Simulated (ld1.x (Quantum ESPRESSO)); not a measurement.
# Building the RRKJ potential for Eu (PW91, scalar-relativistic).

Eu, norm-conserving RRKJ (Kleinman–Bylander form), made with ld1.x (Quantum ESPRESSO) 7.5 (PW91, scalar-relativistic). Core [Kr] 4d10 4f6, reference 5s2 5p6 5d1 6s1.75 6p0.25. Waves: 5s (bound): rc 1.80 bohr; 5p (bound): rc 2.45 bohr; 5d (bound): rc 3.05 bohr. Local part: the d channel. Core correction: Bessel-smoothed model core inside 1.50 bohr. rho0 = 0.001.

Occupied shells without a wave of their own: 6p, 6s. They enter only through the test configuration that unscreens the potential, and ld1.x also counts them in the model core charge.

All-electron outer shells of the reference configuration (PW91, scalar-relativistic, ld1.x):

```tsv
shell	level (eV)	outermost node (bohr)	outermost maximum (bohr)
4d	-141.95	0.27	0.57
5s	-48.60	0.67	1.21
5p	-27.00	0.72	1.38
4f	-8.75	–	0.59
6s	-4.29	1.63	3.43
5d	-2.95	0.81	1.98
6p	-1.52	1.96	4.57
```

Does this generation succeed?

No. ld1.x (Quantum ESPRESSO) 7.5 stopped with "run_pseudo: Errors in PS-KS equation": the pseudo-atom solver did not find the valence states with the expected number of nodes, which is the usual sign of a ghost state. Before that it printed "Warning: n=2, l=0 expected 1 nodes, found 2".

The calculation behind this lasted 1.1 s of wall time on one thread (processor not recorded).
